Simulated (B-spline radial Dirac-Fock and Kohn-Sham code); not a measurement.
Method: ΔSCF Dirac-Fock with Breit, self-energy and vacuum polarisation, finite nucleus, configuration average. Computed with a radial B-spline solver. Electron correlation is not included.

**Question.** Identify the element and charge state from the binding energies below (tabulated ground configuration; the least bound level is included).

| level | binding energy (eV) |
| --- | --- |
| K | 111695.7 |
| L1 | 24646.7 |
| L2 | 23915.1 |
| L3 | 20665.9 |
| M1 | 9314.4 |
| M3 | 8182.6 |
| M4,5 | 7673.6 |

**Answer.** Ac⁶⁶⁺: Z = 89 with 23 electrons, [Ar] 3d5. The hydrogen-like estimate √(E/Ry) = 90.6 for the K level lies 1.6 above Z (screening lowers it, relativity raises it); the outermost level, at 7673.6 eV, fixes the charge.

**Question.** Identify the element and charge state from the binding energies below (tabulated ground configuration; the least bound level is included).

```
level  binding energy (eV)
    K              89796.9
   L1              21091.1
   L2              20548.4
   L3              18551.5
```

**Answer.** Hg⁷⁰⁺: Z = 80 with 10 electrons, [He] 2s2 2p6. The hydrogen-like estimate √(E/Ry) = 81.2 for the K level lies 1.2 above Z (screening lowers it, relativity raises it); the outermost level, at 18551.5 eV, fixes the charge.

**Question.** An atom or ion in its tabulated ground configuration has these computed binding energies (the last is its least bound level). Which is it?

| level | binding energy (eV) |
| --- | --- |
| K | 197503.2 |
| L1 | 50462.7 |
| L2,3 | 43138.3 |

**Answer.** Ds¹⁰⁴⁺: Z = 110 with 6 electrons, [He] 2s2 2p2. The hydrogen-like estimate √(E/Ry) = 120.5 for the K level lies 10.5 above Z (screening lowers it, relativity raises it); the outermost level, at 43138.3 eV, fixes the charge.

**Question.** Identify the element and charge state from the binding energies below (tabulated ground configuration; the least bound level is included).

```
level  binding energy (eV)
   L3              14752.3
   M1               4622.8
   M2               4297.6
   N1               1237.0
   N2               1093.4
   O2                295.2
 O4,5                176.7
```

**Answer.** Rn⁹⁺: Z = 86 with 77 electrons, [Xe] 4f14 5d9.
